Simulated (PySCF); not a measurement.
Isomers C7H8ClFSi:

A. `C1=C(Cl)C[Si@@](C#C)(F)CC1`
B. SMILES C/C=C/[Si@@H](C#CC(=C)Cl)F
C. `C=C(C)[Si@@H]1C=C(F)C(Cl)=C1`
D. `C/C=C\C1=C(F)[SiH2]C=C1Cl`
E. `C#C[C@@]1(Cl)C([SiH2]F)=C[C@H]1C`

Spectrum 1. 13C{1H} NMR (computed): δ 174.9 (C), 152.7 (C), 141.9 (C), 136.7 (CH2), 134.6 (CH), 104.4 (CH), 29.3 (CH3).

Spectrum 2. 13C{1H} NMR (computed): δ 159.7 (CH), 132.6 (C), 132.0 (CH2), 130.1 (CH), 107.4 (C), 102.6 (C), 27.3 (CH3).

Spectrum 3. 13C{1H} NMR (computed): δ 178.8 (C), 161.0 (C), 142.8 (CH), 140.2 (C), 128.1 (CH), 114.2 (CH), 20.4 (CH3).

Spectrum 4. 13C{1H} NMR (computed): δ 168.7 (CH), 156.9 (C), 87.0 (CH), 85.3 (C), 65.1 (C), 59.7 (CH), 18.3 (CH3).

Spectrum 5. 13C{1H} NMR (computed): δ 144.4 (C), 135.0 (CH), 103.8 (CH), 87.6 (C), 27.2 (CH2), 25.2 (CH2), 13.2 (CH2).

Equivalent nuclei averaged, no solvent, non-relativistic Hamiltonian, one computed conformer. NMR shieldings at PBE0/pcSseg-1/GIAO; geometry from GFN2-xTB; PySCF 2.14.

Chemical shifts δ = σref − σ; 13C vs TMS, all at this level. Splittings of carbon signals by F and P are missing where no couplings were computed. Shifts are as computed. Against solution values, carbons near 30 ppm lie about +3 ppm off and those near 130 ppm about +5 ppm; carbons on Cl a further +6 ppm. Of 1309 compounds with measured shifts, 239 miss one by over three times the rms of a fit or turn the order of signals round; such compounds aren't used in these exercises. Carbons bonded to Cl come out too deshielded.

Question: Which spectrum belongs to which compound?

Answer: 1–C, 2–B, 3–D, 4–E, 5–A.

- Spectrum 1 (C): 7 13C signals; δC 152.7 is a fully substituted alkene carbon; δC 141.9 is a fully substituted alkene carbon.
- Spectrum 2 (B): 7 13C signals; δC 159.7 is an alkene CH; δC 132.6 is a fully substituted alkene carbon.
- Spectrum 3 (D): 7 13C signals; δC 161.0 is a fully substituted alkene carbon; δC 142.8 is an alkene CH.
- Spectrum 4 (E): 7 13C signals; δC 156.9 is a fully substituted alkene carbon; δC 87.0 is a terminal alkyne carbon.
- Spectrum 5 (A): 7 13C signals; δC 144.4 is a fully substituted alkene carbon; δC 135.0 is an alkene CH.

Time and hardware: 5 timed runs behind this (PBE0/pcSseg-1 NMR shielding; inputs of 18 atoms) took 86 s to 1.9 min of wall time each (median 1.7 min), on one thread of Arm Neoverse N1. The hosts were shared, so the times are rough.
